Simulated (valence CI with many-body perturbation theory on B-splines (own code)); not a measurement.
Ladder of approximations for No21+

Computed by configuration interaction combined with many-body perturbation theory (CI+MBPT): three valence electrons over a frozen Dirac-Fock core [Xe] 4f14 5d10, radial functions for each j: 8 s, 8 p, 9 d, 9 f, 6 g, 3 h, 2 i, with the one-electron correlation potential Σ1 (screened to all orders), the two-electron term Σ2, the three-electron term Σ3, Breit, model QED; selected single and double excitations, second order for the rest, scaled by the run's own slope (own B-spline code, finite nucleus).

No measured spectrum was set against this ion. As an estimate, terms of the open shell hold to a few per cent of their energy, and close levels can change places; configurations with another count of f electrons can be misplaced by thousands of cm⁻¹. Core correlation moves these levels by up to 12000 cm⁻¹, and in measured spectra 5 to 20 % of such shifts remained as error; rates that hang on mixing are uncertain with them.

Each rung adds one term. CI alone is the Dirac-Coulomb CI over the frozen core; QED comes last and gives the full result, which names the levels. Energies are above (5f5/2 6s^2) J=5/2 on the same rung, in cm⁻¹.

Levels are named by their leading jj configuration (3d3/2^4 stands for four electrons in 3d with j = 3/2), which in mixed levels can hold well under half, so a name can repeat and another be missing. Letters in brackets count levels of one name in rising energy.

| Level | CI alone | Σ1 | Σ2 | Σ3 | Breit | QED | Full |
| --- | --- | --- | --- | --- | --- | --- | --- |
| (5f7/2 6s^2) J=7/2 | 31432 | +1066 | +365 | -26 | -892 | +136 | 32080 |
| (5f5/2^2 6s) J=7/2 | 120203 | +2514 | -7579 | +192 | -3599 | -3755 | 107976 |
| (5f5/2^2 6s) J=9/2 | 126713 | +2583 | -6791 | +149 | -3700 | -3758 | 115198 |
| (5f5/2^2 6s) J=3/2 | 131952 | +2621 | -7765 | +190 | -3545 | -3744 | 119710 |
| (5f5/2^2 6s) J=5/2 | 137148 | +2668 | -7313 | +176 | -3605 | -3746 | 125328 |
| (5f5/2 5f7/2 6s) J=11/2 [a] | 150859 | +3601 | -6647 | +171 | -4548 | -3627 | 139809 |
| (5f5/2 5f7/2 6s) J=9/2 [a] | 154377 | +3518 | -6538 | +164 | -4416 | -3642 | 143461 |
| (5f5/2 5f7/2 6s) J=7/2 [a] | 155507 | +3577 | -6900 | +195 | -4391 | -3627 | 144362 |
| (5f5/2 5f7/2 6s) J=9/2 [b] | 162334 | +3565 | -6127 | +89 | -4485 | -3654 | 151722 |
| (5f5/2 5f7/2 6s) J=5/2 [a] | 164811 | +3472 | -6934 | +140 | -4262 | -3661 | 153566 |
| (5f5/2^2 6s) J=1/2 | 167727 | +2847 | -8961 | +207 | -3568 | -3723 | 154531 |
| (5f5/2 5f7/2 6s) J=7/2 [b] | 165467 | +3608 | -6066 | +153 | -4440 | -3642 | 155080 |
| (5f5/2 5f7/2 6s) J=13/2 | 169037 | +4065 | -6994 | +172 | -4969 | -3577 | 157734 |
| (6s^2 6p1/2) J=1/2 | 140482 | -2717 | +14172 | +78 | +5754 | +1106 | 158875 |
| (5f5/2 5f7/2 6s) J=3/2 [a] | 179431 | +3616 | -8528 | +175 | -4263 | -3634 | 166798 |
| (5f5/2 5f7/2 6s) J=5/2 [b] | 178921 | +3626 | -7641 | +132 | -4366 | -3644 | 167028 |
| (5f5/2 5f7/2 6s) J=11/2 [b] | 181579 | +3778 | -7883 | +92 | -4693 | -3639 | 169233 |
| (5f5/2 5f7/2 6s) J=3/2 [b] | 187446 | +3727 | -8138 | +176 | -4345 | -3631 | 175234 |
| (5f7/2^2 6s) J=9/2 | 189365 | +4636 | -5731 | +162 | -5274 | -3508 | 179651 |
| (5f7/2^2 6s) J=13/2 | 197447 | +4204 | -8370 | +147 | -5085 | -3562 | 184781 |
| (5f5/2 5f7/2 6s) J=1/2 | 197443 | +3584 | -8016 | +231 | -4172 | -3674 | 185398 |
| (5f7/2^2 6s) J=7/2 | 199443 | +4612 | -5714 | +107 | -5260 | -3534 | 189654 |
| (5f7/2^2 6s) J=11/2 | 202645 | +4457 | -7590 | +68 | -5280 | -3541 | 190758 |
| (5f7/2^2 6s) J=5/2 | 210320 | +4673 | -7338 | +167 | -5157 | -3504 | 199161 |
| (5f7/2^2 6s) J=3/2 | 220238 | +4555 | -7335 | +215 | -5061 | -3545 | 209067 |
| (5f5/2^3) J=9/2 | 263576 | +4972 | -14862 | -61 | -7101 | -7431 | 239093 |
| (5f7/2^2 6s) J=1/2 | 250705 | +4659 | -5490 | +169 | -4823 | -3519 | 241701 |
| (5f5/2 6s 6p1/2) J=5/2 [a] | 249902 | -98 | +9032 | -572 | +2017 | -2763 | 257518 |
| (5f5/2^3) J=3/2 | 283229 | +5034 | -15412 | +132 | -6902 | -7421 | 258660 |
| (5f5/2^2 5f7/2) J=11/2 [a] | 288537 | +5987 | -14367 | -24 | -7964 | -7313 | 264856 |
| (5f5/2^3) J=5/2 | 296425 | +5196 | -15903 | +37 | -7021 | -7406 | 271326 |

The middle columns are the shifts that each term adds.

(1) How does the ionisation energy move along the ladder, and which term matters most?

Results:

(1) CI alone 457.87, + Σ1 460.61, + Σ2 461.74, + Σ3 461.72, + Breit 461.75, + QED 461.85 eV. The largest step is Σ1, 2.74 eV. NIST lists 475 ± 24 eV (theoretical).

Cost: the calculation behind this took 2.8 min (wall time) on one thread of Intel Xeon at 2.3 GHz. The host was shared with other jobs, which can slow a run.
